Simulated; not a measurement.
One change: `N[Si](N)(N)Cl` becomes `N[SiH](N)N`.

PBE0-D4/def2-TZVP geometries, multiplicity 1. Each molecule was computed in one conformer, which needn't be the lowest.

```csv
property,`N[Si](N)(N)Cl`
zero-point energy (PBE0-D4/def2-TZVP) / kJ/mol,211.7
LUMO energy (B3LYP/def2-TZVPP) / eV,0.45
LUMO energy (ωB97M-V/def2-TZVPP) / eV,2.19
HOMO energy (B3LYP/def2-TZVPP) / eV,-7.20
size of the dipole moment (B3LYP/def2-TZVPP) / D,1.41
HOMO–LUMO gap (ωB97M-V/def2-TZVPP) / eV,12.02
```

Give the same properties after the change, and the shifts. (Estimate.)

Computed: 
```json
{"property": "zero-point energy (PBE0-D4/def2-TZVP) / kJ/mol", "`N[SiH](N)N`": "231.2", "shift": "19.5"}
{"property": "LUMO energy (B3LYP/def2-TZVPP) / eV", "`N[SiH](N)N`": "0.73", "shift": "0.28"}
{"property": "LUMO energy (ωB97M-V/def2-TZVPP) / eV", "`N[SiH](N)N`": "2.45", "shift": "0.26"}
{"property": "HOMO energy (B3LYP/def2-TZVPP) / eV", "`N[SiH](N)N`": "-6.61", "shift": "0.59"}
{"property": "size of the dipole moment (B3LYP/def2-TZVPP) / D", "`N[SiH](N)N`": "1.10", "shift": "-0.31"}
{"property": "HOMO–LUMO gap (ωB97M-V/def2-TZVPP) / eV", "`N[SiH](N)N`": "11.71", "shift": "-0.31"}
```

With PBE0 the HOMO rises by 0.59 eV and the LUMO rises by 0.28 eV, so the gap narrows by about 0.31 eV. PBE moves the HOMO by 0.59 eV and ωB97M-V by 0.58 eV. Dipoles are sizes alone; their direction can turn.

B3LYP here is the variant with VWN-RPA as its local correlation; programs differ in this.

Wall-clock times of runs on species here (11 atoms): PBE0-D4/def2-TZVPP single point (2 runs), 2.2 to 2.5 s each; B97M-V/def2-TZVPP single point (2 runs), 6 to 6.5 s each; wB97M-V/def2-TZVPP single point (2 runs), 8 to 9.5 s each; PBE0-D4/def2-TZVP relaxation (2 runs), 18 to 26 s each; PBE0-D4/def2-TZVP vibrational analysis (2 runs), 89 s to 2.2 min each. They ran on 4 threads of Arm Neoverse V1 or Arm Neoverse V2. The hosts were shared with other jobs. The program was a development build.
